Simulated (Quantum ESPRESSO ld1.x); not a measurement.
The numbers below are computed, except where a source is named.
Problem. These are the eigenvalues of the occupied orbitals of an atom or ion with whole-number occupations (Ry). Code: ld1.x of Quantum ESPRESSO 7.5. Model: non-relativistic Kohn-Sham, LDA (Slater exchange, VWN5 correlation), spin-unpolarised, spherical densities, point nucleus.

orbital  eigenvalue
1s         -8415.14
2s         -1479.10
2p         -1434.52
3s         -380.916
3p         -358.723
3d         -317.122
4s         -99.5938
4p         -89.1102
4d         -69.4587
4f         -42.0148
5s         -22.2799
5p         -18.0495
5d         -10.5565
6s         -3.73740
6p         -2.59084
5f         -1.84307

Which element is it, and in what charge state? The configuration may be excited.

Solution. Z = 98, californium, charge +2: Cf2+ in [Rn] 5f10. The list shows which subshells hold electrons but not how many an open one holds; the 1s level, -4207.6 hartree, gives Z - s = 91.7 by -(Z - s)^2/2, which with screening narrows Z to a few neighbours, and the depths of the outer levels then fix element, charge and occupations together.

The run behind this needed 0.64 s on one thread (processor not recorded).
